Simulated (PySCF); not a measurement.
AlF₃H₂S, neutral, multiplicity 1. Atoms are numbered in the order given.

```xyz
7

Al     0.6660    -0.0291     0.0000
F      1.2426     1.5271     0.0000
F      0.7418    -0.8957     1.4203
F      0.7418    -0.8957    -1.4203
S     -1.8294     0.2553     0.0000
H     -1.9615    -0.6644    -0.9869
H     -1.9615    -0.6644     0.9869
```
Charge 0, spin multiplicity 1.

The structure is a stationary point at B3LYP-D3(BJ)/def2-SVP.

The numbers are results of PySCF with r2SCAN/def2-TZVP, not measurements.

Atomic charges (e):

```json
[
 {"atom": "Al1", "Mulliken": "…", "Löwdin": "-0.48"},
 {"atom": "F2", "Mulliken": "…", "Löwdin": "-0.03"},
 {"atom": "F3", "Mulliken": "…", "Löwdin": "-0.04"},
 {"atom": "F4", "Mulliken": "…", "Löwdin": "-0.04"},
 {"atom": "S5", "Mulliken": "…", "Löwdin": "0.40"},
 {"atom": "H6", "Mulliken": "…", "Löwdin": "0.10"},
 {"atom": "H7", "Mulliken": "…", "Löwdin": "0.10"}
]
```

Problem. Fill in the missing entries. (The exact figures need the calculation; the answer reports its results.)

Solution. 
- Al1, Mulliken: 0.83
- F2, Mulliken: -0.36
- F3, Mulliken: -0.37
- F4, Mulliken: -0.37
- S5, Mulliken: -0.17
- H6, Mulliken: 0.22
- H7, Mulliken: 0.22
